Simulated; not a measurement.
Reactions of C2H4AlClO, SMILES `[Cl][Al]1[CH2]C[O]1`.

Computed with an electronic-structure code on PBE0-D4/def2-TZVP structures; ΔE is electronic, products minus reactants. CCSD(T)/CBS is the MP2 limit (def2-TZVPP, def2-QZVPP) plus CCSD(T) − MP2 in def2-TZVPP, frozen cores. This one scheme is used for every species, atoms too. Functionals use def2-TZVPP. No spin–orbit coupling; open shells (•) take unrestricted orbitals. Spin–orbit coupling would lower the free atoms: a little for Al, C, Cl, O. One conformer a species, not always the lowest.

| reaction | r2SCAN-D4 (kJ/mol) | CCSD/CBS(def2) (kJ/mol) | MP2/CBS(def2) (kJ/mol) | CCSD(T)/CBS(def2) (kJ/mol) |
| --- | --- | --- | --- | --- |
| `[Cl][Al]1[CH2]C[O]1` + CH₃OH → `C[O][Al]1[CH2]C[O]1` + HCl | 33 | 30 | 32 | 31 |
| `[Cl][Al]1[CH2]C[O]1` + SiH₄ → `[SiH3][Al]1[CH2]C[O]1` + HCl | 160 | 160 | 170 | 159 |
| `[Cl][Al]1[CH2]C[O]1` → Al• + 2 C• + Cl• + 4 H• + O• | 3530 | 3446 | 3604 | 3506 |
| `[Cl][Al]1[CH2]C[O]1` + NH₃ → `[NH2][Al]1[CH2]C[O]1` + HCl | 81 | 77 | 79 | 78 |

Largest T1 diagnostic: 0.018, for Al•.

Wall-clock times of runs on species here: CCSD(T)/def2-TZVPP single point (8 runs), 0.25 s to 6.6 min each. They ran on 2 to 4 threads of various AMD EPYC, Arm Neoverse and Intel Xeon processors (where recorded). Some shared hosts; development build.
